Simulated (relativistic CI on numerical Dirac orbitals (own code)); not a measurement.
**What each ingredient does to the levels of Ac⁴³⁺**

Base calculation: Dirac-Coulomb-Breit CI, KLI orbitals optimised for each configuration, model QED, unscaled Slater integrals.

CI space (outside the closed core [Ar] 3d10): 4s2 4p6 4d10, 4s2 4p6 4d9 4f, 4s2 4p5 4d10 4f, 4s 4p6 4d10 4f, 4s2 4p6 4d9 5s, 4s2 4p6 4d9 5p, 4s2 4p6 4d9 5d, 4s2 4p5 4d10 5s, 4p6 4d10 4f2, 4p6 4d9 4f3, 4p5 4d10 4f3, 4p6 4d9 4f2 5s, 4p6 4d9 4f2 5p, 4p6 4d9 4f2 5d. Double excitations out of closed p, d and f shells are left out; levels of such configurations are missing from the list, as are those of other unlisted configurations, and high levels can miss mixing partners. These lack a partner that the ground configuration has and come out too high: 4s2 4p5 4d10 5s.

Variants: (1) P86 correlation estimate; (2) configuration mixing switched off; (3) non-relativistic limit. Shifts of the energy above 4s2 4p6 4d10 1S_0, in eV, for the lowest level and the first level of each name with at least 55 % of one term (blank where a level changes its place among those of its configuration and J or its character, or is not in the variant):

```
               Level     Base    Δ(1)    Δ(2)     Δ(3)
   4s2 4p6 4d10 1S_0    0.000   0.000   0.000    0.000
4s2 4p6 4d9 4f 3P°_0  263.743  +0.162  -0.059   -2.358
4s2 4p6 4d9 4f 3P°_1  267.794  +0.162  -0.060   -6.409
4s2 4p6 4d9 4f 3H°_5  273.079  +0.162  -0.062   -4.538
4s2 4p6 4d9 4f 3F°_3  277.660  +0.162  +0.004         
4s2 4p6 4d9 4f 3H°_6  283.159  +0.162  -0.062  -14.619
4s2 4p6 4d9 4f 3F°_4  289.794  +0.162  +0.014  -16.183
4s2 4p6 4d9 4f 3G°_5  292.133  +0.162  -0.062         
4s2 4p6 4d9 4f 3D°_1  299.536  +0.162  -0.059  -26.030
4s2 4p6 4d9 4f 3H°_4  317.074  +0.162  -0.062         
4s2 4p6 4d9 4f 3G°_3  326.602  +0.162  -0.055  -48.334
4s2 4p6 4d9 4f 1P°_1  368.197  +0.162  -0.003  -33.243
4s2 4p5 4d10 4f 3D_1  562.253  +0.365  -0.057  -60.042
4s2 4p5 4d10 4f 3D_2  568.302  +0.365  -0.057  -66.090
```

At this charge energies of transitions that change n are usually good to better than 1 %, and those within a shell (Δn = 0) to a few per cent.

Ionisation energy from the two ground configurations alone: base 2297.76 eV; P86 correlation estimate 2300.05 eV. The NIST ASD value (theoretical) is 2298 eV.

LS names give the leading component of a level, which can be under half, so a name can repeat, a term be missing and a line seem to break the LS rules.

Time and hardware: 4 timed runs behind this took 1.9 to 3.1 s of wall time each, on one thread of Arm Neoverse N1. The hosts were shared with other jobs.
